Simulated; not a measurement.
Reaction (isomerisation): `CC1(C)CCCC1` → `C=C(C)CC(C)C`

Isolated molecules relaxed with PBE0-D4/def2-TZVP; ΔE leaves out vibrations. CCSD(T)/CBS is the MP2 limit (def2-TZVPP, def2-QZVPP) plus CCSD(T) − MP2 in def2-TZVPP, frozen cores. DFT in def2-TZVPP. Each species was taken in one conformer, which may not be the lowest.

| level | ΔE (kJ/mol) |
| --- | --- |
| B97M-V | 58.6 |
| PBE0-D4 | 73.0 |
| ωB97M-V | 66.2 |
| RPA@PBE/def2-TZVPP | 66.3 |

What does CCSD(T)/CBS give? (Best estimate.)

Computed: +63.0 kJ/mol. The listed levels differ from it by -4.4, 10.0, 3.2, 3.3 kJ/mol.

Largest T1 diagnostic among the species: 0.009.

Leaving LDA and LC-ωPBE aside and taking each functional with its dispersion term where it has one, the values, not all of them listed here, spread over 43.4 kJ/mol, from BLYP-D4 to PBE-QIDH. LDA lies +27.5 kJ/mol from PBE without D4. From r2SCAN to r2SCAN0 (25 % exact exchange), in def2-TZVPP and without D4, ΔE moves by +9.3 kJ/mol. In def2-TZVPP, CCSD(T) changes the Hartree–Fock value by +19.7 kJ/mol (the triples alone add −0.6 kJ/mol) and MP2 changes it by +29.1 kJ/mol.

CCSD(T)/CBS has its own doubt, a few kJ/mol and more with outer-core shells, so smaller differences from it don't rank the levels.

Wall-clock times of runs on species here (21 atoms): BLYP-D4/def2-TZVPP single point (2 runs), 3.5 to 4.9 s each; CCSD(T)/def2-TZVPP single point (2 runs), 22 to 30 s each. They ran on one NVIDIA H100 GPU, with 2 threads of AMD EPYC 7R13. The hosts and some GPUs were shared, so the times are rough. The program was a development build.
